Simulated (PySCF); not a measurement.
Work out the structure from these simulated measurements.

Formula: C3H14N2Si3.

| Item | Value |
| --- | --- |
| NMR, other nuclei | isotropic shieldings of nuclei other than C and H, by class: -159 (1 N), 258 (1 N), 376 (1 Si), 378 (1 Si), 398 (1 Si) ppm [GIAO PBE0/pcSseg-1] |
| 13C NMR | chemical shifts (computed TMS as zero) by class: 172.2 (1 C), 8.6 (1 C), 6.6 (1 C) ppm [GIAO PBE0/pcSseg-1] |
| 1H NMR | chemical shifts (computed TMS as zero) by class: 8.68 (1 H), 8.67 (1 H), 5.39 (2 H), 4.88 (3 H), 4.54 (2 H), 1.12 (2 H), 1.09 (3 H) ppm [GIAO PBE0/pcSseg-1] |
| Rotational structure | rotational constants A, B, C: 1.533, 0.746, 0.551 GHz [GFN2-xTB] |
| Dipole | 1.28 D [PBE0/pcSseg-1] |

The electronic properties come from PySCF, for the isolated species, density fitting. Levels stand in brackets. Geometry: GFN2-xTB, one conformer, isolated molecule. NMR classes are plain means over equivalent atoms (diastereotopic ones count apart unless rotation or inversion swaps them), as if these changed places fast.

Question: What is the compound? Reason from the data.

Answer: Numbering: `[CH2:1]=[N:2][SiH2:3][N:4]([SiH3:5])[SiH2:6][CH2:7][CH3:8]`. Its formula, C3H14N2Si3, gives 1 degree of unsaturation: 0 rings and 1 π bond in the structure found. 3 carbons fall into 3 classes; from least to most shielded: C=N carbon [C1] (172.2 ppm), methyl carbon [C8] (8.6 ppm), sp3 carbon bound to silicon [C7] (6.6 ppm). Hydrogen classes from least to most shielded: 1 H on a C=N carbon, C1 (8.68 ppm), 1 H on a C=N carbon, C1 (8.67 ppm), 2 H on an SiH2 silicon, Si3 (5.39 ppm), 3 H on an SiH3 silicon, Si5 (4.88 ppm), 2 H on an SiH2 silicon, Si6 (4.54 ppm), 2 H on an sp3 carbon bound to silicon, C7 (1.12 ppm), 3 H on a methyl carbon, C8 (1.09 ppm, a mean of values up to 0.6 ppm apart in this geometry). The other shieldings belong to: -159 ppm, C=N nitrogen [N2]; 258 ppm, nitrogen bridging silicon atoms [N4]; 376 ppm, SiH2 silicon [Si6]; 378 ppm, SiH2 silicon [Si3]; 398 ppm, SiH3 silicon [Si5]. The optimised geometry has point group C1 and is an asymmetric top. Structure: `C=N[SiH2]N([SiH3])[SiH2]CC`. Computed isomers that give other values at the same levels: `C=C[Si@@H](N)C[SiH2]N[SiH3]` (13C chemical shifts (computed TMS as zero) by class: 149.3 (1 C), 141.6 (1 C), 0.0 (1 C) ppm); `C=C[Si@@H]([SiH2]N)N(C)[SiH3]` (13C chemical shifts (computed TMS as zero) by class: 147.4 (1 C), 138.6 (1 C), 41.2 (1 C) ppm); `C=N[SiH2]N(C)[SiH2]C[SiH3]` (13C chemical shifts (computed TMS as zero) by class: 174.6 (1 C), 31.4 (1 C), -8.2 (1 C) ppm). The assignments are read from this structure; whether some other isomer fits the data as well wasn't checked.

The values belong to the conformer `[CH2:1]=[N:2][SiH2:3][N:4]([SiH3:5])[SiH2:6][CH2:7][CH3:8]`: C1–N2–Si3–N4 109°, N2–Si3–N4–Si5 106°, Si3–N4–Si6–C7 -169°, N4–Si6–C7–C8 180°.

Run times: 4 timed runs behind this (PBE0/pcSseg-1 NMR shielding; inputs of 22 atoms) took 55 s to 1.9 min of wall time each, on one thread of Arm Neoverse N1 or Arm Neoverse V1. The hosts were shared, so the times are rough.
